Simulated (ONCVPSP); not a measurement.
# Building the ONCV potential for phosphorus (LDA (Perdew-Wang 92), scalar-relativistic).

Input for ONCVPSP 4.0.1:

```
# ATOM AND REFERENCE CONFIGURATION
# atsym  z   nc   nv     iexc    psfile
  P 15.00    3    2  -001012      upf
#
#   n    l    f
    1    0    2.00
    2    0    2.00
    2    1    6.00
    3    0    1.75
    3    1    3.25
#
# PSEUDOPOTENTIAL AND OPTIMIZATION
# lmax
    2
#
#   l,   rc,      ep,       ncon, nbas, qcut
    0    1.25    0.00    4    7    5.30
    1    1.40    0.00    4    9    7.10
    2    1.10    0.14    3    8    9.80
#
# LOCAL POTENTIAL
# lloc, lpopt,  rc(5),   dvloc0
    4    5    0.70   -1.00
#
# VANDERBILT-KLEINMAN-BYLANDER PROJECTORs
# l, nproj, debl
    0    2    2.00
    1    2    2.70
    2    2    2.50
#
# MODEL CORE CHARGE
# icmod, fcfact, rcfact
    2    0.30    0.65
#
# LOG DERIVATIVE ANALYSIS
# epsh1, epsh2, depsh
   -2.00    5.00    0.02
#
# OUTPUT GRID
# rlmax, drl
    6.00    0.01
#
# TEST CONFIGURATIONS
# ncnf
    4
# nvcnf
#   n    l    f
    2
    3    0    2.00
    3    1    3.00
#
    2
    3    0    2.00
    3    1    2.00
#
    2
    3    0    2.00
    3    1    1.00
#
    2
    3    0    2.00
    3    1    2.50
#
```

Command:

```bash
oncvpsp.x < P.dat > P.out
```

The program printed (shortened: citation, most of the input echo, consistency checks and plot data are left out):

```
ONCVPSP  (Optimized Norm-Conservinng Vanderbilt PSeudopotential)
scalar-relativistic version 4.0.1

#   n    l    f        energy (Ha)
    1    0    2.00    -7.6308125E+01
    2    0    2.00    -6.3770235E+00
    2    1    6.00    -4.5897780E+00
    3    0    1.75    -5.2183193E-01
    3    1    3.25    -2.1094684E-01

Reference configufation results
  iterations    26
  all-electron total energy (Ha)   -3.40710986D+02

Begin loop to  construct optimized pseudo wave functions
and semi-local pseudopoentials for all angular momenta

   Wellstate for l =  0  n =  4
     eigenvalue =   1.4782
     asymptotic potential =   1.9782
     half-point radius =  2.5403

Calculating optimized projector #   1

 for l=   0

    Fraction of norm inside rc  0.178082
    Optimizing pswf for qcut=   5.32 a_B^-1,  ecut=  14.13 Ha
    Residual kinetic energy error=  2.28D-03 Ha

    Energy error per electron        Cutoff
         Ha          eV             Ha
         0.01000     0.27211        6.73
         0.00100     0.02721       43.54
         0.00010     0.00272       77.18
         0.00001     0.00027      110.95

Calculating optimized projector #   2

 for l=   0

    Fraction of norm inside rc  0.133234
    Optimizing pswf for qcut=   5.32 a_B^-1,  ecut=  14.13 Ha
    Residual kinetic energy error=  6.01D-03 Ha

    Energy error per electron        Cutoff
         Ha          eV             Ha
         0.01000     0.27211       12.47
         0.00100     0.02721       29.92
         0.00010     0.00272      105.58
         0.00001     0.00027      126.39

   Wellstate for l =  1  n =  5
     eigenvalue =   2.4891
     asymptotic potential =   2.9891
     half-point radius =  3.5024

Calculating optimized projector #   1

 for l=   1

    Fraction of norm inside rc  0.157058
    Optimizing pswf for qcut=   7.10 a_B^-1,  ecut=  25.22 Ha
    Residual kinetic energy error=  4.70D-05 Ha

    Energy error per electron        Cutoff
         Ha          eV             Ha
         0.01000     0.27211        3.10
         0.00100     0.02721        4.63
         0.00010     0.00272       21.49
         0.00001     0.00027      116.28

Calculating optimized projector #   2

 for l=   1

    Fraction of norm inside rc  0.106029
    Optimizing pswf for qcut=   7.10 a_B^-1,  ecut=  25.22 Ha
    Residual kinetic energy error=  5.40D-03 Ha

    Energy error per electron        Cutoff
         Ha          eV             Ha
         0.01000     0.27211       19.65
         0.00100     0.02721      111.65
         0.00010     0.00272      177.00
         0.00001     0.00027      224.06

   Wellstate for l =  2  n =  3
     eigenvalue =   0.1400
     asymptotic potential =   0.6400
     half-point radius =  8.7506

   Wellstate for l =  2  n =  4
     eigenvalue =   2.6400
     asymptotic potential =   3.1400
     half-point radius =  2.3825

Calculating optimized projector #   1

 for l=   2

    Fraction of norm inside rc  0.015780
    Optimizing pswf for qcut=   9.82 a_B^-1,  ecut=  48.20 Ha
    Residual kinetic energy error=  2.31D-06 Ha

    Energy error per electron        Cutoff
         Ha          eV             Ha
         0.01000     0.27211        9.41
         0.00100     0.02721       22.33
         0.00010     0.00272       33.62
         0.00001     0.00027       42.71

Calculating optimized projector #   2

 for l=   2

    Fraction of norm inside rc  0.182385
    Optimizing pswf for qcut=   9.82 a_B^-1,  ecut=  48.20 Ha
    Residual kinetic energy error=  1.63D-04 Ha

    Energy error per electron        Cutoff
         Ha          eV             Ha
         0.01000     0.27211       30.34
         0.00100     0.02721       41.39
         0.00010     0.00272       50.22
         0.00001     0.00027      110.98

Construct Vanderbilt / Kleinmman-Bylander projectors

B matrix Hermiticity error, ll=   0
   1   2    1.1502E-04

  Orthonormal projector coefficients -4.1272E+01  6.5751E+00

B matrix Hermiticity error, ll=   1
   1   2   -1.0877E-04

  Orthonormal projector coefficients  1.0954E+01  2.6285E+00

B matrix Hermiticity error, ll=   2
   1   2    3.4284E-05

  Orthonormal projector coefficients -3.9678E+00 -2.7473E+00

Model core correction analysis
  based on d2Exc/dn_idn_j

d2excae - all-electron derivatives

   -3.411234D-02   -2.767751D-02
   -2.767876D-02   -2.602520D-02

d2excps - pseudofunction derivatives with no core correction

   -3.929499D-02   -3.089224D-02
   -3.089470D-02   -2.796492D-02

rms 2nd derivative error    3.581172E-03

amplitude prefactor, scale prefactor
   12.4930    1.1418

d2excps - pseudofunction derivatives with core correction

   -3.501014D-02   -2.834780D-02
   -2.834914D-02   -2.645059D-02

rms 2nd derivative error    6.866051E-04

Pseudoatom total energy   -6.379096

Diagnostic tests using Vanderbilt-Kleinman-Bylander pseudopotentials
  1 or more projectors used as specified by nproj input data

   l    rcore       rmatch      e in        delta e   norm test  slope test

   0   1.2529184   1.2909597  -0.5218319   0.0000208   0.9995831   0.9994721
run_diag: lschvkbbe ERROR   2   1   0  60  1.47816807E+00  1.28035127E+00
   0   1.2529184   1.2909597   1.4781681  -0.1978168   0.0857690   0.1055788

   1   1.4037327   1.4463531  -0.2109468   0.0000036   1.0000274   1.0000191
   1   1.4037327   1.4463531   2.4890532   0.0000121   1.0002240   1.0002240

   2   1.1050074   1.1385578   0.1400000  -0.0001280   1.0000707   1.0000707
   2   1.1050074   1.1385578   2.6400000  -0.0000129   1.0001674   1.0001674

 Testing for bound ghosts
   n   l    E NL Schr. Eq   E Basis Diag.   E Cutoff

       0                      -13.844905    118.17  WARNING - GHOST(-)
       0                       -0.630558    118.17  WARNING - GHOST(-)
   1   0       -0.521811       -0.483542    118.17

   2   1       -0.210943       -0.160432    199.23

 Testing for highly-localized positive-energy ghosts
       l    <radius>/rc     E Basis Diag.   E Cutoff

Test configuration 0

   n   l     f        eae           eps        diff
   1   0  2.0000  -76.30812511
   2   0  2.0000   -6.37702349
   2   1  6.0000   -4.58977798
   3   0  1.7500   -0.52183193   -0.52181113    2.08D-05
   3   1  3.2500   -0.21094684   -0.21094329    3.55D-06

    Total energies and differences
      AE_ref= -3.40710986D+02  AE_tst= -3.40710986D+02  dif=  0.00D+00
      PS_ref= -6.37909551D+00  PS_tst= -6.37909551D+00  dif=  6.22D-15
      PSP excitation error= -6.22D-15

Test configuration 1

   n   l     f        eae           eps        diff
   1   0  2.0000  -76.29386425
   2   0  2.0000   -6.36303011
   2   1  6.0000   -4.57593588
   3   0  2.0000   -0.51509877   -0.51507882    2.00D-05
   3   1  3.0000   -0.20567720   -0.20567668    5.20D-07

    Total energies and differences
      AE_ref= -3.40710986D+02  AE_tst= -3.40788524D+02  dif= -7.75D-02
      PS_ref= -6.37909551D+00  PS_tst= -6.45663032D+00  dif= -7.75D-02
      PSP excitation error= -2.78D-06

Test configuration 2

   n   l     f        eae           eps        diff
   1   0  2.0000  -76.69251467
   2   0  2.0000   -6.75345393
   2   1  6.0000   -4.96718825
   3   0  2.0000   -0.85702788   -0.85685817    1.70D-04
   3   1  2.0000   -0.52553780   -0.52542219    1.16D-04

    Total energies and differences
      AE_ref= -3.40710986D+02  AE_tst= -3.40427834D+02  dif=  2.83D-01
      PS_ref= -6.37909551D+00  PS_tst= -6.09595331D+00  dif=  2.83D-01
      PSP excitation error=  1.05D-05

Test configuration 3

psatom: WARNING lschvkbb convergence error n,l,iter=   1   0  40
ea(ii),et,emin,emax -1.028888E+00 -1.044640E+00 -1.044640E+00 -1.044640E+00
run_config: WARNING for fully non-local PS atom, stg. 1
 WARNING no output for configuration 4

Test configuration 4

   n   l     f        eae           eps        diff
   1   0  2.0000  -76.48065564
   2   0  2.0000   -6.54673647
   2   1  6.0000   -4.75996336
   3   0  2.0000   -0.67861524   -0.67856367    5.16D-05
   3   1  2.5000   -0.35827485   -0.35825093    2.39D-05

    Total energies and differences
      AE_ref= -3.40710986D+02  AE_tst= -3.40648212D+02  dif=  6.28D-02
      PS_ref= -6.37909551D+00  PS_tst= -6.31631384D+00  dif=  6.28D-02
      PSP excitation error= -7.42D-06
```

Note: ghosts flagged at negative energy: s at -376.7 eV, s at -17.2 eV; no localised positive-energy state flagged. A true bound ghost makes a file unfit for plane-wave use.

The run took about 3.9 s on one core of a shared server CPU.
